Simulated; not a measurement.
The same redistribution along the group B, Al, Ga, In.

Gas-phase electronic energies from the program, PBE0-D4/def2-TZVP geometries. CCSD(T)/CBS adds triple-zeta CCSD(T) − MP2 to the extrapolated MP2 energy (def2 sets, frozen cores). Functionals use def2-TZVPP. B3LYP here is the variant with VWN-RPA as its local correlation; programs differ in this. def2 core potentials past Kr. For Ga, In outer-core shells are correlated without core-valence functions, which leaves a few kJ/mol of doubt a bond. Scalar relativity is left out up to krypton. Each species was taken in one conformer, which may not be the lowest.

```json
{"reaction": "`O=C=NB(Cl)Cl` + `CNP` → `CNB(Cl)Cl` + `O=C=NP`", "CCSD(T)/CBS(def2) (kJ/mol)": "?"}
{"reaction": "`O=C=[N][Al]([Cl])[Cl]` + `CNP` → `C[NH][Al]([Cl])[Cl]` + `O=C=NP`", "CCSD(T)/CBS(def2) (kJ/mol)": "31"}
{"reaction": "`O=C=[N][Ga]([Cl])[Cl]` + `CNP` → `C[NH][Ga]([Cl])[Cl]` + `O=C=NP`", "CCSD(T)/CBS(def2) (kJ/mol)": "10"}
{"reaction": "`O=C=[N][In]([Cl])[Cl]` + `CNP` → `C[NH][In]([Cl])[Cl]` + `O=C=NP`", "CCSD(T)/CBS(def2) (kJ/mol)": "29"}
```

(1) Fill in the missing values. (Estimate.)

Largest T1 diagnostic: 0.017, for `O=C=NP`.

Answers

(1) Computed: `O=C=NB(Cl)Cl` + `CNP` → `CNB(Cl)Cl` + `O=C=NP`: -53.6 kJ/mol.

Wall times of runs on species here (6 to 9 atoms): PBE0-D4/def2-TZVPP single point (10 runs), 1.7 to 4 s each; PBE0-D4/def2-TZVP vibrational analysis (10 runs), 57 s to 2.4 min each. They ran on 2 to 4 threads of various Arm Neoverse and Intel Xeon processors. The hosts were shared, and the program was a development build.
